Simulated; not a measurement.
Reactions of CH6GeTe, SMILES `[CH3][GeH2][TeH]`.

Program: an electronic-structure code. Geometries: PBE0-D4/def2-TZVP. ΔE: electronic, gas phase. CBS: MP2 limit from def2 TZ/QZ plus the TZ coupled-cluster correction, frozen cores. This one scheme is used for every species. Functionals use def2-TZVPP. Triplets are unrestricted, without spin–orbit coupling. Elements past krypton have def2 core potentials. For Ge, Se, Te outer-core shells are correlated without core-valence functions, which leaves a few kJ/mol of doubt a bond. Scalar relativity is left out up to krypton. One conformer a species, not always the lowest. Close contacts that the SMILES don't draw, and that count in the energies: S···B 2.17 Å in `CBC(F)S`.

| reaction | HF/CBS(def2) (eV) | PBE-D4 (eV) | ωB97M-V (eV) | CCSD/CBS(def2) (eV) | CCSD(T)/CBS(def2) (eV) |
| --- | --- | --- | --- | --- | --- |
| `[CH3][GeH2][TeH]` → `[CH2]` (triplet) + `[GeH3][TeH]` | 3.29 | 4.92 | 4.89 | 4.78 | 4.90 |
| `[CH3][GeH2][TeH]` + `CB1N[SiH2]1` → `[TeH]B1N[SiH2]1` + `[CH3][GeH2][CH3]` | 0.47 | 0.38 | 0.40 | 0.35 | 0.32 |
| `[CH3][GeH2][TeH]` + `N=CO` → `[CH3][GeH2]/[N]=C\O` + H₂Te | 0.76 | 0.76 | 0.73 | 0.77 | 0.75 |
| `[CH3][GeH2][TeH]` + `CBC(F)S` → `FC(S)[TeH]` + `C[BH][GeH2][CH3]` | 1.45 | 1.59 | 1.57 | 1.46 | 1.48 |
| `[CH3][GeH2][TeH]` + H₂O → `[OH][GeH2][TeH]` + CH₄ | -0.55 | -0.43 | -0.44 | -0.37 | -0.36 |
| `[CH3][GeH2][TeH]` + H₂Se → `[CH3][GeH2][SeH]` + H₂Te | 0.04 | 0.09 | 0.06 | 0.09 | 0.10 |
| `[CH3][GeH2][TeH]` + `C=CC` → `C=CC[TeH]` + `[CH3][GeH3]` | 1.19 | 1.07 | 1.11 | 1.09 | 1.07 |
| `[CH3][GeH2][TeH]` → `[CH3][GeH]` + H₂Te | 2.19 | 2.39 | 2.33 | 2.40 | 2.45 |
| `[CH3][GeH2][TeH]` + `C=C=CC` → `[GeH3][TeH]` + `C=C=CCC` | 0.30 | 0.36 | 0.36 | 0.38 | 0.39 |
| `[CH3][GeH2][TeH]` + `C#CC[SiH2]C` → `C[SiH2][GeH2][CH3]` + `C#CC[TeH]` | 1.16 | 0.91 | 1.05 | 1.01 | 0.99 |

Largest T1 diagnostic: 0.014, for `N=CO`.

Wall times of runs on species here (3 to 14 atoms): PBE-D4/def2-TZVPP single point (26 runs), 0.25 to 5 s each on 2 to 4 threads, plus one NVIDIA H100 GPU for one of the runs; PBE0-D4/def2-TZVP vibrational analysis (21 runs), 0.8 s to 4.2 min each on 2 to 4 threads. They ran on various AMD EPYC, Arm Neoverse and Intel Xeon processors (where recorded). Some hosts and some GPUs were shared, and the program was a development build.
